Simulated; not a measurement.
All-electron atom: Es in [Rn] 5f11.5 7s1.5 (fractional occupations, a model configuration).

Calculated with a radial shooting solver on a logarithmic mesh with Libxc functionals: scalar-relativistic Kohn-Sham, BLYP, spin-polarised, spherical densities, finite nucleus; open shells are filled with parallel spins first (spin-orbit coupling, left out, can overturn this in heavy ions); Fermi nuclear charge, rms radius 5.85 fm (estimated from 0.836 A^(1/3) + 0.57 fm).

Energy parts (eV):
part                       energy
total                  -919633.54
kinetic                1117554.97
electron-nucleus      -2361524.29
Hartree                 339072.11
exchange-correlation    -14736.33

Orbitals (lengths in bohr, moments of r in powers of bohr; r(max) is where P^2 peaks):
orbital,occ.,eigenvalue (eV),<1/r>,<r>,<r^4>,r(max)
1s up,1,-138995.2,140.8,0.01220,1.312e-07,0.007065
1s down,1,-138995.2,140.8,0.01220,1.312e-07,0.007065
2s up,1,-26747.38,33.26,0.05115,0.00001728,0.04297
2s down,1,-26747.36,33.26,0.05115,0.00001728,0.04297
2p up,3,-21602.56,26.56,0.04872,0.00001706,0.03756
2p down,3,-21602.55,26.56,0.04872,0.00001706,0.03756
3s up,1,-6905.811,12.16,0.1322,0.0006077,0.1223
3s down,1,-6905.481,12.17,0.1322,0.0006076,0.1223
3p up,3,-5501.356,10.31,0.1382,0.0007701,0.1269
3p down,3,-5501.005,10.31,0.1382,0.0007701,0.1269
3d up,5,-4416.198,9.474,0.1262,0.0006014,0.1042
3d down,5,-4415.920,9.475,0.1262,0.0006013,0.1041
4s up,1,-1829.033,5.332,0.2841,0.01183,0.2713
4s down,1,-1828.819,5.331,0.2841,0.01183,0.2713
4p up,3,-1371.583,4.593,0.3093,0.01710,0.2936
4p down,3,-1371.406,4.593,0.3093,0.01710,0.2936
4d up,5,-958.3547,4.144,0.3197,0.02104,0.2960
4d down,5,-958.1561,4.144,0.3197,0.02103,0.2961
4f up,7,-537.7642,3.805,0.3101,0.02165,0.2535
4f down,7,-537.4483,3.805,0.3100,0.02162,0.2536
5s up,1,-415.8942,2.461,0.5781,0.1947,0.5532
5s down,1,-414.8983,2.464,0.5776,0.1941,0.5529
5p up,3,-269.7413,2.094,0.6552,0.3301,0.6189
5p down,3,-268.4725,2.097,0.6546,0.3291,0.6184
5d up,5,-129.2125,1.756,0.7586,0.6432,0.6909
5d down,5,-127.7447,1.758,0.7580,0.6425,0.6902
5f up,7,-2.6275,1.156,1.190,10.29,0.8495
5f down,4.5,-1.2708,1.140,1.223,15.06,0.8496
6s up,1,-56.1047,1.036,1.280,4.902,1.164
6s down,1,-54.8376,1.032,1.285,4.988,1.165
6p up,3,-22.9651,0.7842,1.650,14.93,1.424
6p down,3,-22.0716,0.7777,1.662,15.46,1.430
7s up,1,-3.5770,0.3105,4.015,562.0,3.303
7s down,0.5,-3.2951,0.3047,4.099,623.4,3.340

The highest occupied level is 5f down at -1.271 eV. Spin moment in Bohr magnetons: 3. The spin density at the nucleus is 103.1 e/bohr^3 (1s 0.3, 2s -1.5, 3s -11.1, 4s 10.6, 5s -38.1, 6s 31.6, 7s 111.3). The electron density at the nucleus is 1.256e+07 e/bohr^3 (large components only). The density falls to 0.001 e/bohr^3 at r = 4.89 bohr.

Run on one thread of a shared host, so times are rough (Arm Neoverse N1): 0.89 s of CPU time, 0.89 s wall, 29 iterations on 2440 mesh points.
